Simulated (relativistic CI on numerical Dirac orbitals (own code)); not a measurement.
Og¹⁵⁺: computed level list

These numbers are calculated, not measured: Dirac-Coulomb-Breit CI, KLI orbitals optimised for each configuration, QED by a radiative potential, unscaled Slater integrals (own radial code, finite nucleus).

Configurations in the expansion (outside the closed core [Xe] 4f14 5d10 5f14 6s2): 6p6.6d3, 6p6.6d2.7s, 6p6.6d2.6f, 6p5.6d4, 6p6.6d2.7p, 6p6.6d2.5g, 6p6.6d.7s.7p, 6p6.6d.6f.7s, 6p6.6d2.6g, 6p6.6d.5g.7p, 6p6.6d.7s2, 6p6.6f.7s2, 6p6.7s2.7p, 6p6.5g.7s2, 6p6.6g.7s2, 6p6.6d.5g2, 6p6.5g2.7s, 6p6.5g2.6f, 6p6.5g2.7p, 6p6.5g3, 6p6.5g2.6g, 6p6.6d.6f2, 6p6.6f2.7s, 6p6.6f3, 6p6.6f2.7p, 6p6.5g.6f2, 6p6.6f2.6g, 6p6.6d.5g.7s, 6p6.5g.6f.7s, 6p6.5g.7s.7p, 6p6.5g.6g.7s, 6p6.6d.7p2, 6p6.7s.7p2, 6p6.6f.7p2, 6p6.7p3, 6p6.5g.7p2, 6p6.6g.7p2. Double excitations out of closed p, d and f shells are left out; levels of such configurations are missing from the list, as are those of other unlisted configurations, and high levels can miss mixing partners.

The lowest level is 6p6.6d3 4F_3/2, with 47 % of that term; Hund's rules for 6p6.6d3 give 4F with J = 3/2, in agreement.

| No. | Configuration | Term | J | E (cm⁻¹) | % | Next component (%) | Landé g | jj configuration (%) |
| --- | --- | --- | --- | --- | --- | --- | --- | --- |
| 1 | 6p6.6d3 | 4F | 3/2 | 0 | 47 | 38 2D | 0.713 | 6d3/2^3 (98) |
| 2 | 6p6.6d3 | 4F | 5/2 | 62478 | 83 | 15 2D | 1.058 | 6d3/2^2 6d5/2 (99) |
| 3 | 6p6.6d3 | 4P | 3/2 | 69556 | 38 | 31 4F | 1.186 | 6d3/2^2 6d5/2 (98) |
| 4 | 6p6.6d3 | 4P | 1/2 | 75994 | 57 | 43 2P | 1.806 | 6d3/2^2 6d5/2 (99) |
| 5 | 6p6.6d3 | 2G | 7/2 | 76038 | 48 | 35 4F | 1.053 | 6d3/2^2 6d5/2 (96) |
| 6 | 6p6.6d3 | 2H | 9/2 | 77240 | 45 | 42 2G | 1.049 | 6d3/2^2 6d5/2 (99) |
| 7 | 6p6.6d3 | 2D | 5/2 | 104834 | 39 | 38 4P | 1.273 | 6d3/2^2 6d5/2 (93) |
| 8 | 6p6.6d3 | 4F | 7/2 | 136823 | 63 | 34 2G | 1.116 | 6d3/2 6d5/2^2 (98) |
| 9 | 6p6.6d3 | 4F | 9/2 | 143302 | 51 | 41 2H | 1.141 | 6d3/2 6d5/2^2 (97) |
| 10 | 6p6.6d3 | 4P | 3/2 | 147518 | 41 | 38 2D | 1.131 | 6d3/2 6d5/2^2 (99) |
| 11 | 6p6.6d3 | 2P | 1/2 | 149852 | 56 | 43 4P | 1.528 | 6d3/2 6d5/2^2 (99) |
| 12 | 6p6.6d3 | 2D | 5/2 | 154336 | 38 | 36 4P | 1.275 | 6d3/2 6d5/2^2 (93) |
| 13 | 6p6.6d3 | 2H | 11/2 | 156398 | 100 |  | 1.090 | 6d3/2 6d5/2^2 (100) |
| 14 | 6p6.6d3 | 2D | 5/2 | 163935 | 46 | 38 2F | 1.107 | 6d3/2 6d5/2^2 (96) |
| 15 | 6p6.6d3 | 2F | 7/2 | 165929 | 80 | 18 2G | 1.097 | 6d3/2 6d5/2^2 (98) |
| 16 | 6p6.6d3 | 2D | 3/2 | 187931 | 73 | 20 2P | 0.925 | 6d3/2 6d5/2^2 (91) |
| 17 | 6p6.6d3 | 2G | 9/2 | 216688 | 51 | 35 4F | 1.162 | 6d5/2^3 (98) |
| 18 | 6p6.6d3 | 2D | 3/2 | 231841 | 49 | 35 2P | 1.105 | 6d5/2^3 (91) |
| 19 | 6p6.6d3 | 2D | 5/2 | 245139 | 60 | 22 2F | 1.168 | 6d5/2^3 (95) |
| 20 | 6p6.6d2.7s | 4F | 3/2 | 299003 | 78 | 19 2D | 0.496 | 6d3/2^2 7s (98) |
| 21 | 6p6.6d2.7s | 4F | 5/2 | 307197 | 45 | 27 2F | 1.041 | 6d3/2^2 7s (97) |
| 22 | 6p6.6d2.7s | 4P | 1/2 | 331323 | 60 | 27 2S | 2.228 | 6d3/2^2 7s (95) |
| 23 | 6p6.6d2.7s | 4F | 7/2 | 370181 | 88 | 10 2F | 1.222 | 6d3/2 6d5/2 7s (98) |
| 24 | 6p6.6d2.7s | 4F | 5/2 | 375788 | 51 | 18 2F | 1.121 | 6d3/2 6d5/2 7s (97) |
| 25 | 6p6.6d2.7s | 4P | 3/2 | 383282 | 85 | 10 2D | 1.570 | 6d3/2 6d5/2 7s (99) |
| 26 | 6p6.6d2.7s | 2F | 5/2 | 388599 | 49 | 37 4P | 1.176 | 6d3/2 6d5/2 7s (99) |
| 27 | 6p6.6d2.7s | 2G | 9/2 | 389259 | 60 | 40 4F | 1.199 | 6d3/2 6d5/2 7s (95) |
| 28 | 6p6.6d2.7s | 2P | 3/2 | 397143 | 44 | 33 2D | 1.080 | 6d3/2 6d5/2 7s (95) |
| 29 | 6p6.6d2.7s | 2G | 7/2 | 398017 | 72 | 27 2F | 0.957 | 6d3/2 6d5/2 7s (99) |
| 30 | 6p6.6d2.7s | 2P | 1/2 | 403427 | 73 | 24 4P | 1.180 | 6d3/2 6d5/2 7s (96) |
| 31 | 6p6.6d2.7s | 4F | 9/2 | 450130 | 60 | 40 2G | 1.244 | 6d5/2^2 7s (95) |
| 32 | 6p6.6d2.7p | 4G° | 5/2 | 456857 | 52 | 36 2F° | 0.747 | 6d3/2^2 7p1/2 (98) |
| 33 | 6p6.6d2.7s | 2D | 5/2 | 461201 | 51 | 41 4P | 1.344 | 6d5/2^2 7s (99) |
| 34 | 6p6.6d2.7s | 2F | 7/2 | 464974 | 62 | 26 2G | 1.088 | 6d5/2^2 7s (98) |
| 35 | 6p6.6d2.7p | 2D° | 3/2 | 471376 | 41 | 34 4F° | 0.786 | 6d3/2^2 7p1/2 (96) |
| 36 | 6p6.6d2.7s | 2P | 3/2 | 472828 | 53 | 37 2D | 1.117 | 6d5/2^2 7s (96) |
| 37 | 6p6.6d2.7p | 2P° | 1/2 | 490548 | 42 | 40 4D° | 0.650 | 6d3/2^2 7p1/2 (96) |
| 38 | 6p6.6d2.7s | 2S | 1/2 | 494696 | 71 | 15 4P | 1.927 | 6d5/2^2 7s (98) |
| 39 | 6p5.6d4 | 4P° | 3/2 | 528479 | 21 | 18 4D° | 1.494 | 6p3/2^3 6d3/2^4 (91) |
| 40 | 6p6.6d2.7p | 4G° | 7/2 | 533272 | 55 | 17 2G° | 1.018 | 6d3/2 6d5/2 7p1/2 (98) |
| 41 | 6p6.6d2.7p | 4F° | 5/2 | 535295 | 34 | 24 2D° | 1.098 | 6d3/2 6d5/2 7p1/2 (97) |
| 42 | 6p6.6d2.7p | 4D° | 3/2 | 544499 | 30 | 27 2D° | 1.185 | 6d3/2 6d5/2 7p1/2 (97) |
| 43 | 6p6.6d2.7p | 4P° | 1/2 | 547763 | 47 | 27 4D° | 1.768 | 6d3/2 6d5/2 7p1/2 (98) |
| 44 | 6p6.6d2.7p | 2H° | 9/2 | 549890 | 47 | 33 2G° | 1.035 | 6d3/2 6d5/2 7p1/2 (96) |
| 45 | 6p6.6d2.7p | 2D° | 5/2 | 550154 | 26 | 26 2F° | 1.115 | 6d3/2 6d5/2 7p1/2 (94) |

Energies count from the lowest computed level; ° marks odd parity. Filled j subshells are mostly left out of the jj labels.

The mean weight of the leading LS term, summed over parents, in these 45 levels is 55 %, and that of the leading jj configuration (from the same eigenvectors) 97 %, so jj coupling describes them better and the LS labels are nominal.

At this charge energies of transitions that change n are usually good to better than 1 %, and those within a shell (Δn = 0) to a few per cent. Terms inside the open d or f shell come out 10 to 20 % too wide with unscaled integrals. Levels and lines within the n = 5 or 6 shells can be off by up to 10 % or somewhat more, and those that change n by about 2 %, since core polarisation is missing.

LS names give the leading component of a level, which can be under half, so a name can repeat, a term be missing and a line seem to break the LS rules.

Run time: the run behind this took 5.1 s of wall time on one thread of Arm Neoverse V2. The host was shared, so the time is rough.
